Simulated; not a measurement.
One change: `CC[O][Zr]([F])([F])[O]CC` becomes `CC[O][Zr]([F])([O]CC)[O]CC`.

PBE0-D4/def2-TZVP geometries, multiplicity 1. Each molecule was computed in one conformer, which needn't be the lowest.

Elements past krypton have def2 core potentials.

```tsv
property	`CC[O][Zr]([F])([F])[O]CC`
HOMO energy (PBE0/def2-TZVPP) / eV	-8.36
HOMO–LUMO gap (B3LYP/def2-TZVPP) / eV	7.66
HOMO energy (PBE/def2-TZVPP) / eV	-6.84
LUMO energy (PBE0/def2-TZVPP) / eV	-0.20
size of the dipole moment (B3LYP/def2-TZVPP) / D	3.32
LUMO energy (ωB97M-V/def2-TZVPP) / eV	0.74
```

(1) Give the same properties after the change, and the shifts. (Estimate.)

Answers

(1) Computed: 
```
                                        property  `CC[O][Zr]([F])([O]CC)[O]CC`  shift
              HOMO energy (PBE0/def2-TZVPP) / eV                         -7.76   0.60
           HOMO–LUMO gap (B3LYP/def2-TZVPP) / eV                          7.38  -0.28
               HOMO energy (PBE/def2-TZVPP) / eV                         -6.26   0.58
              LUMO energy (PBE0/def2-TZVPP) / eV                          0.10   0.30
size of the dipole moment (B3LYP/def2-TZVPP) / D                          3.49   0.17
           LUMO energy (ωB97M-V/def2-TZVPP) / eV                          1.07   0.33
```

With PBE0 the HOMO rises by 0.60 eV and the LUMO rises by 0.30 eV, so the gap narrows by about 0.30 eV. PBE moves the HOMO by 0.58 eV and ωB97M-V by 0.61 eV. Dipoles are sizes alone; their direction can turn.

Positive LUMOs are unbound, so they and the gaps depend on the basis.

B3LYP here is the variant with VWN-RPA as its local correlation; programs differ in this.

Wall times of runs on species here (19 to 26 atoms): PBE0-D4/def2-TZVPP single point (2 runs), 2.3 to 2.4 s each; B97M-V/def2-TZVPP single point (2 runs), 3.4 to 4.5 s each; wB97M-V/def2-TZVPP single point (2 runs), 4.5 to 5 s each; PBE0-D4/def2-TZVP relaxation (2 runs), 39 to 54 s each. They ran on one NVIDIA H100 GPU, with 4 to 11 threads of AMD EPYC 7R13. The hosts and some GPUs were shared with other jobs. The program was a development build.
